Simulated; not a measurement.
Consider the cleavage of the Ge–B bond: `O[B]([GeH3])CCl` + `CCO` → `CC[O][GeH3]` + `OBCCl`.

Calculated with an electronic-structure code (gas phase, PBE0-D4/def2-TZVP geometries, no zero-point term in ΔE). CBS: MP2 limit from def2 TZ/QZ plus the TZ coupled-cluster correction, frozen cores. DFT in def2-TZVPP. For Ge outer-core shells are correlated without core-valence functions, which leaves a few kJ/mol of doubt a bond. Scalar relativity is left out up to krypton. One conformer a species, not always the lowest.

```json
{"species": "`O[B]([GeH3])CCl`", "PBE0-D4 energy (Eh)": "-2678.53475"}
{"species": "`CCO`", "PBE0-D4 energy (Eh)": "-154.92710"}
{"species": "`CC[O][GeH3]`", "PBE0-D4 energy (Eh)": "-2232.87729"}
{"species": "`OBCCl`", "PBE0-D4 energy (Eh)": "-600.59907"}
```

Problem. Work out ΔE.

Solution. ΔE = (-2232.87729) + (-600.59907) − (-2678.53475) − (-154.92710) = -0.01451 Eh = -38.1 kJ/mol. CCSD(T)/CBS gives -44.6 kJ/mol.

Largest T1 diagnostic among the species: 0.013.

In def2-TZVPP, CCSD(T) changes the Hartree–Fock value by +19.5 kJ/mol (the triples alone add +1.1 kJ/mol) and MP2 changes it by +14.8 kJ/mol.

Wall times of runs on species here (8 to 12 atoms): PBE0-D4/def2-TZVPP single point (4 runs), 2.2 to 3.8 s each; CCSD(T)/def2-TZVPP single point (4 runs), 30 s to 4.5 min each. They ran on 2 to 4 threads of Arm Neoverse V1 or Arm Neoverse V2 (where recorded). Some hosts were shared, and the program was a development build.
